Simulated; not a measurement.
C$_{3}$H$_{8}$O$_{2}$Zn (`CC(C)[O][Zn][OH]`). Total charge 0; spin multiplicity 1.

Cartesian coordinates in Å:
```
C -0.517 0.246 -1.433
C -0.927 0.354 0.025
C -0.153 1.443 0.744
O -0.809 -0.881 0.684
Zn 0.736 -1.728 0.851
O 2.223 -2.620 1.193
H 0.556 0.024 -1.509
H -1.070 -0.556 -1.926
H -0.699 1.178 -1.975
H -1.996 0.612 0.060
H 0.924 1.236 0.702
H -0.319 2.424 0.289
H -0.451 1.493 1.793
H 2.502 -3.223 0.502
```

**Question.** List the harmonic frequencies (cm⁻¹, unscaled) at PBE0-D4/def2-TZVP. (Best estimate.)

**Answer.** The program gave: 31, 77, 112, 152, 175, 248, 278, 366, 430, 508, 567, 717, 781, 850, 916, 933, 1012, 1153, 1172, 1198, 1356, 1359, 1387, 1399, 1467, 1473, 1481, 1492, 2997, 3014, 3023, 3094, 3103, 3132, 3134, 3910.

**Question.** Is this a minimum?

**Answer.** Yes, all 36 modes are real.

**Question.** Give the ideal-gas thermochemistry at 298.15 K and 1 bar (rigid rotor, harmonic oscillator; point group C1, symmetry number 1).

**Answer.** Zero-point energy 290.1 kJ/mol; H(298) − E = 315.9 kJ/mol; entropy 395.2 J/(mol·K), of which translation 170.6, rotation 117.1, vibration 107.6; G(298) − E = 198.1 kJ/mol. Modes under 100 cm⁻¹ are hindered rotations or soft bends, so the harmonic entropy is rough.

Wall-clock times of runs on this molecule (14 atoms): PBE0-D4/def2-TZVP relaxation, 2.9 min; PBE0-D4/def2-TZVP vibrational analysis, 6.2 min. They ran on 4 threads of Arm Neoverse V2. The hosts were shared with other jobs. The program was a development build.
